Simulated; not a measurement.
Input (CCSD(T)/aug-cc-pV(D+d)Z):
A basis named .json is the Basis Set Exchange file of that set.

Input:
```yaml
crystal:
  periodic: [false, false, false]
  atoms:
    - {symbol: S, position_ang: [-0.16296494, 0.52611325, 2.12450306]}
    - {symbol: Si, position_ang: [-0.02151217, 0.05079408, 0.19520635]}
    - {symbol: S, position_ang: [1.76011802, -1.06679349, -0.41507719]}
    - {symbol: Cl, position_ang: [-0.09423095, 1.69119502, -1.16458272]}
    - {symbol: Cl, position_ang: [-1.53610748, -1.18791934, -0.64246077]}
    - {symbol: H, position_ang: [2.46247424, -0.61592014, 0.63603630]}
basis:
  gaussian:
    orbitals: aug-cc-pV_D+d_Z.json
total_charge: -1
magnetization: {spin_polarized: false}
correlation: {method: ccsd_t, electrons: outside_noble_gas}
output: {forces: true}
```

End of the output:

```
cycle   8  -20.24720715 eV  change   -4.7e-5 eV  update   5.9e-5
cycle   9  -20.24722823 eV  change   -2.1e-5 eV  update   2.0e-5
cycle  10  -20.24722327 eV  change    5.0e-6 eV  update   7.1e-6
cycle  11  -20.24722202 eV  change    1.3e-6 eV  update   2.7e-6
perturbative correction -0.78545731 eV, -0.0288650236 hartree
the calculation of the forces begins
1.01 GiB of device memory are held for the factors and their scratch space
Total energy: -54548.86806190 eV, -2004.6339267239 hartree
Atom 0 at    -0.162965     0.526113     2.124503 Å, force    -0.041308     0.131423     0.534205 eV/Å
Atom 1 at    -0.021512     0.050794     0.195206 Å, force     0.080850    -0.077139    -0.202561 eV/Å
Atom 2 at     1.760118    -1.066793    -0.415077 Å, force     0.022276    -0.182923    -0.255308 eV/Å
Atom 3 at    -0.094231     1.691195    -1.164583 Å, force    -0.012640     0.196016    -0.169250 eV/Å
Atom 4 at    -1.536107    -1.187919    -0.642461 Å, force    -0.185243    -0.149950    -0.106633 eV/Å
Atom 5 at     2.462474    -0.615920     0.636036 Å, force     0.136066     0.082574     0.199546 eV/Å
Dipole moment:     0.194702    -0.157414    -0.490712 e Å
```
